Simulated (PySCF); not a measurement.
NMR data simulated for an unnamed compound:

1H NMR (500 MHz, computed): δ 5.10 (m, 1H), 4.95 (m, 1H), 4.10 (m, 1H), 4.06 (m, 1H), 1.99 (s, 3H), 1.41 (m, 1H), 1.32 (m, 3H), 1.23 (m, 1H).

13C{1H} NMR (computed): δ 158.0 (C), 117.8 (CH2), 79.8 (CH), 76.3 (CH), 46.7 (CH), 31.4 (CH), 22.0 (CH3), 19.9 (CH3).

All values are calculated (PySCF 2.14.0 with density-fitted response routines): geometry from GFN2-xTB, NMR shieldings at PBE0/pcSseg-1/GIAO. Gas phase, non-relativistic, single conformer, averaged over atoms made equivalent by symmetry, fast rotation or ring inversion.

Shifts are taken against calculated references (same method and geometry level): 1H (σ = 31.72 ppm), 13C (σ = 186.93 ppm) vs TMS.

Task: Which of these does the molecule contain: a Si–CH3 group, a (CH3)2CH unit, a non-aromatic C=C double bond, a carboxylic acid, a three-membered ring?

Result: 
- A Si–CH3 group: no.
- A (CH3)2CH unit: no.
- A non-aromatic C=C double bond: yes.
- A carboxylic acid: no.
- A three-membered ring: yes.

The data belong to SMILES C[C@H](C(=C)C)[C@H]1[C@H](F)[C@@H]1F, C₈H₁₂F₂; they needn't prove each group on their own.

Carbon signals by region: 2 in the sp2 and nitrile region (100–160 ppm), 2 at 50–100 ppm, 4 below 50 ppm.

Splittings by 19F in the carbon and heteronuclear signals aren't shown, as no couplings were computed. Shifts are as computed. Against solution values, carbons near 30 ppm lie about +3 ppm off and those near 130 ppm about +5 ppm. Of 1211 compounds with measured shifts, 218 miss one by over three times the rms of a fit or turn the order of signals round; such compounds aren't used in these exercises. Multiplicities follow the n + 1 count of equivalent neighbours, as no J values were calculated; m marks all less simple cases, F and P coupling included.

Timing: the PBE0/pcSseg-1 NMR shielding run behind this (22 atoms in its input) needed 1.7 min of wall time on one thread of Arm Neoverse N1, with a peak memory of 1 GiB. The host was shared with other jobs, which can slow a run.
